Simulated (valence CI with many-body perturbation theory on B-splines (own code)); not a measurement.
## E1 transitions of Th LIX

Calculated by relativistic CI+MBPT: four valence electrons over a frozen Dirac-Fock core [Ar] 3d10, a basis of 11 s, 11 p, 10 d, 8 f, 5 g, 2 h functions for each j, with the one-electron correlation potential Σ1, the two-electron term Σ2, the three-electron term Σ3, Breit, model QED; selected CI, second order for the rest, scaled by the run's own slope (own B-spline code, finite nucleus).

The last digits are not significant, and no measured levels were compared; by estimate large intervals hold to a few tenths of a per cent, small ones and those within an open d or f shell to about a per cent. Among the levels kept, up to 430 cm⁻¹ of a level comes from second order outside the variational space, and about a tenth of that is noise between levels of different J, which matters for small intervals.

Lines 101 to 150 of 575 in falling wavelength, among levels below 1263.2 eV, chosen from the strongest by gf and those to the six lowest levels. Wavelengths and rates use the calculated energies. Electric multipoles are in the length gauge, E1 and E2 with the static RPA response of the core. Weak lines are less certain than strong ones. Lines between different terms over intervals too small for the method are left out, as are lines whose strength nearly cancels. Where a level lies close to another of its J and parity, the split of strength between their lines is uncertain. The highest levels of a list are the least certain.

Levels are named by their leading jj configuration (3d3/2^4 stands for four electrons in 3d with j = 3/2), which in mixed levels can hold well under half, so a name can repeat and another be missing. Letters in brackets count levels of one name in rising energy.

| λ vac (nm) | Upper | Lower | A (s⁻¹) | S (a.u.) |
| --- | --- | --- | --- | --- |
| 4.961 | (4s 4p1/2 4p3/2 4f7/2) J=4 [c] | (4s 4p1/2 4p3/2 4d5/2) J=4 [c] | 6.93e+10 | 3.76e-02 |
| 4.943 | (4s 4p1/2 4p3/2 4f7/2) J=5 [d] | (4s 4p1/2 4p3/2 4d5/2) J=4 [c] | 1.28e+11 | 8.38e-02 |
| 4.938 | (4s 4p1/2 4p3/2 4f7/2) J=3 [b] | (4s 4p1/2 4p3/2 4d5/2) J=3 [b] | 1.03e+11 | 4.27e-02 |
| 4.933 | (4s 4p1/2^2 4f7/2) J=4 | (4s 4p1/2^2 4d5/2) J=3 | 2.98e+11 | 1.59e-01 |
| 4.908 | (4s^2 4p3/2 4f7/2) J=3 | (4s^2 4p3/2 4d5/2) J=2 | 3.41e+11 | 1.39e-01 |
| 4.897 | (4s 4p1/2 4p3/2 4f7/2) J=2 [b] | (4s 4p1/2 4p3/2 4d5/2) J=2 [b] | 2.44e+11 | 7.07e-02 |
| 4.880 | (4s 4p1/2 4p3/2 4f7/2) J=3 [d] | (4s 4p1/2 4p3/2 4d5/2) J=3 [c] | 7.88e+10 | 3.16e-02 |
| 4.879 | (4s 4p1/2 4p3/2 4f7/2) J=4 [d] | (4s 4p1/2 4p3/2 4d5/2) J=3 [c] | 2.56e+11 | 1.32e-01 |
| 4.847 | (4s 4p1/2 4d5/2^2) J=2 [a] | (4s 4p1/2 4p3/2 4d5/2) J=1 [c] | 1.60e+11 | 4.50e-02 |
| 4.845 | (4s 4p1/2 4p3/2 4f7/2) J=2 [a] | (4s 4p1/2 4p3/2 4d5/2) J=2 [a] | 1.13e+11 | 3.17e-02 |
| 4.841 | (4s 4p1/2 4p3/2 4f5/2) J=4 [d] | (4s 4p1/2 4p3/2 4d5/2) J=3 [a] | 6.32e+10 | 3.18e-02 |
| 4.815 | (4s 4p1/2 4d3/2 4d5/2) J=4 [b] | (4s 4p1/2 4p3/2 4d3/2) J=3 [c] | 8.29e+10 | 4.11e-02 |
| 4.806 | (4s 4p1/2 4d3/2 4d5/2) J=3 [d] | (4s 4p1/2 4p3/2 4d3/2) J=2 [d] | 8.30e+10 | 3.18e-02 |
| 4.800 | (4s 4p1/2 4p3/2 4f7/2) J=4 [c] | (4s 4p1/2 4p3/2 4d5/2) J=4 [b] | 5.14e+10 | 2.53e-02 |
| 4.799 | (4s 4p1/2 4p3/2 4f7/2) J=6 | (4s 4p1/2 4p3/2 4d5/2) J=5 | 3.62e+11 | 2.57e-01 |
| 4.793 | (4s 4p1/2 4p3/2 4f7/2) J=4 [a] | (4s 4p1/2 4p3/2 4d5/2) J=4 [a] | 6.84e+10 | 3.34e-02 |
| 4.783 | (4s 4p1/2 4p3/2 4f7/2) J=5 [d] | (4s 4p1/2 4p3/2 4d5/2) J=4 [b] | 2.60e+11 | 1.55e-01 |
| 4.782 | (4s 4p1/2 4p3/2 4f7/2) J=5 [a] | (4s 4p1/2 4p3/2 4d5/2) J=4 [a] | 2.83e+11 | 1.68e-01 |
| 4.775 | (4s^2 4p3/2 4f7/2) J=5 | (4s^2 4p3/2 4d5/2) J=4 | 4.92e+11 | 2.91e-01 |
| 4.758 | (4s 4p1/2 4d3/2 4d5/2) J=3 [b] | (4s 4p1/2 4p3/2 4d3/2) J=3 [c] | 1.11e+11 | 4.12e-02 |
| 4.755 | (4s 4p1/2 4p3/2 4d5/2) J=2 [b] | (4s 4p1/2 4p3/2^2) J=2 [b] | 1.98e+11 | 5.27e-02 |
| 4.736 | (4s 4p1/2 4p3/2 4f7/2) J=5 [c] | (4s 4p1/2 4p3/2 4d5/2) J=5 | 1.83e+11 | 1.05e-01 |
| 4.735 | (4s^2 4p3/2 4f7/2) J=4 [b] | (4s^2 4p3/2 4d5/2) J=4 | 1.39e+11 | 6.57e-02 |
| 4.731 | (4s 4p1/2 4d5/2^2) J=3 [a] | (4s 4p1/2 4p3/2 4d5/2) J=2 [c] | 3.89e+11 | 1.42e-01 |
| 4.729 | (4s 4p1/2 4d3/2 4d5/2) J=4 [b] | (4s 4p1/2 4p3/2 4d3/2) J=3 [b] | 5.82e+10 | 2.73e-02 |
| 4.728 | (4s^2 4p3/2 4f7/2) J=2 | (4s^2 4p3/2 4d5/2) J=2 | 3.09e+11 | 8.07e-02 |
| 4.716 | (4s 4p1/2 4p3/2 4f7/2) J=5 [b] | (4s 4p1/2 4p3/2 4d5/2) J=4 [a] | 1.86e+11 | 1.06e-01 |
| 4.714 | (4s 4p1/2 4p3/2 4f5/2) J=2 [d] | (4s 4p1/2 4p3/2 4d5/2) J=2 [a] | 9.03e+10 | 2.33e-02 |
| 4.711 | (4s 4p1/2 4d3/2 4d5/2) J=4 [a] | (4s 4p1/2 4p3/2 4d3/2) J=4 | 5.31e+10 | 2.47e-02 |
| 4.703 | (4s 4p1/2 4p3/2 4f7/2) J=4 [d] | (4s 4p1/2 4p3/2 4d5/2) J=3 [b] | 1.88e+11 | 8.70e-02 |
| 4.702 | (4s 4p1/2 4d5/2^2) J=2 [a] | (4s 4p1/2 4p3/2 4d5/2) J=1 [b] | 2.55e+11 | 6.53e-02 |
| 4.700 | (4s 4p1/2 4d5/2^2) J=4 [a] | (4s 4p1/2 4p3/2 4d5/2) J=3 [c] | 4.10e+11 | 1.89e-01 |
| 4.700 | (4s 4p1/2 4p3/2 4f7/2) J=2 [c] | (4s 4p1/2 4p3/2 4d5/2) J=1 [a] | 1.56e+11 | 3.99e-02 |
| 4.693 | (4s 4p1/2 4p3/2 4f7/2) J=3 [e] | (4s 4p1/2 4p3/2 4d5/2) J=2 [b] | 9.24e+10 | 3.30e-02 |
| 4.677 | (4s 4p1/2 4d5/2^2) J=1 [a] | (4s 4p1/2 4p3/2 4d5/2) J=2 [d] | 1.75e+11 | 2.65e-02 |
| 4.665 | (4s 4p1/2 4d5/2^2) J=2 [b] | (4s 4p1/2 4p3/2 4d5/2) J=3 [d] | 1.60e+11 | 4.01e-02 |
| 4.647 | (4s 4p1/2 4d5/2^2) J=4 [b] | (4s 4p1/2 4p3/2 4d5/2) J=3 [d] | 1.14e+12 | 5.08e-01 |
| 4.639 | (4s 4p1/2 4d5/2^2) J=3 [b] | (4s 4p1/2 4p3/2 4d5/2) J=2 [d] | 1.34e+12 | 4.61e-01 |
| 4.637 | (4s 4p1/2 4d5/2^2) J=2 [b] | (4s 4p1/2 4p3/2 4d5/2) J=2 [c] | 3.40e+11 | 8.37e-02 |
| 4.627 | (4s 4p1/2 4d5/2^2) J=5 | (4s 4p1/2 4p3/2 4d5/2) J=4 [c] | 6.69e+11 | 3.60e-01 |
| 4.625 | (4s 4p1/2 4p3/2 4f7/2) J=3 [e] | (4s 4p1/2 4p3/2 4d5/2) J=3 [b] | 1.20e+11 | 4.11e-02 |
| 4.610 | (4s 4p1/2 4d3/2 4d5/2) J=1 [c] | (4s 4p1/2 4p3/2 4d3/2) J=0 [b] | 1.55e+11 | 2.25e-02 |
| 4.609 | (4s 4p1/2 4p3/2 4f5/2) J=4 [c] | (4s 4p1/2 4p3/2 4d5/2) J=4 [a] | 1.21e+11 | 5.25e-02 |
| 4.608 | (4s 4p1/2 4d5/2^2) J=2 [b] | (4s 4p1/2 4p3/2 4d5/2) J=1 [c] | 2.25e+11 | 5.44e-02 |
| 4.608 | (4p1/2^2 4p3/2 4d5/2) J=2 | (4p1/2^2 4p3/2^2) J=2 | 3.38e+11 | 8.17e-02 |
| 4.607 | (4s^2 4d5/2^2) J=2 | (4s^2 4p3/2 4d5/2) J=1 | 6.27e+11 | 1.51e-01 |
| 4.602 | (4s 4p1/2 4p3/2 4f7/2) J=4 [d] | (4s 4p1/2 4p3/2 4d5/2) J=3 [a] | 9.68e+10 | 4.19e-02 |
| 4.601 | (4s^2 4d3/2 4d5/2) J=3 | (4s^2 4p3/2 4d3/2) J=3 | 1.62e+11 | 5.46e-02 |
| 4.601 | (4s 4p3/2^2 4d5/2) J=1 | (4s 4p3/2^3) J=2 | 3.95e+11 | 5.69e-02 |
| 4.598 | (4s 4p1/2 4d3/2 4d5/2) J=3 [b] | (4s 4p1/2 4p3/2 4d3/2) J=2 [b] | 1.79e+11 | 6.02e-02 |

Time and hardware: a run of the calculation behind this needed 2.7 min of wall time on one thread of Arm Neoverse V2. The host was shared with other jobs.
